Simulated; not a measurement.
`O[BH][AlH][F]` + ethylene → `C=[CH][AlH][F]` + `BO`  (formal exchange of groups at the Al–B bond)

Calculated with an electronic-structure code (gas phase, PBE0-D4/def2-TZVP geometries, no zero-point term in ΔE). CCSD(T)/CBS is the MP2 limit (def2-TZVPP, def2-QZVPP) plus CCSD(T) − MP2 in def2-TZVPP, frozen cores. This one scheme is used for every species. Each species was taken in one conformer, which may not be the lowest.

| species | HF/CBS(def2) energy (Eh) |
| --- | --- |
| `O[BH][AlH][F]` | -442.86528 |
| `C=C` | -78.07079 |
| `C=[CH][AlH][F]` | -419.57769 |
| `BO` | -101.37890 |

Task: Work out ΔE.

Result: ΔE = (-419.57769) + (-101.37890) − (-442.86528) − (-78.07079) = -0.02052 Eh = -53.9 kJ/mol. CCSD(T)/CBS gives -49.9 kJ/mol.

Largest T1 diagnostic among the species: 0.014.

From BLYP to BHLYP (50 % exact exchange), in def2-TZVPP and without D4, ΔE moves by −6.5 kJ/mol. Leaving LDA and LC-ωPBE aside and taking each functional with its dispersion term where it has one, the values, not all of them listed here, spread over 11.5 kJ/mol, from B97M-V to PBE-D4.

Wall-clock times of runs on species here (5 to 8 atoms): PBE-D4/def2-TZVPP single point (4 runs), 0.65 to 2.1 s each; PBE0-D4/def2-TZVP vibrational analysis (4 runs), 12 to 65 s each. They ran on 2 threads of AMD EPYC 7R13 or Arm Neoverse V1 (where recorded). Some hosts were shared, so the times are rough. The program was a development build.
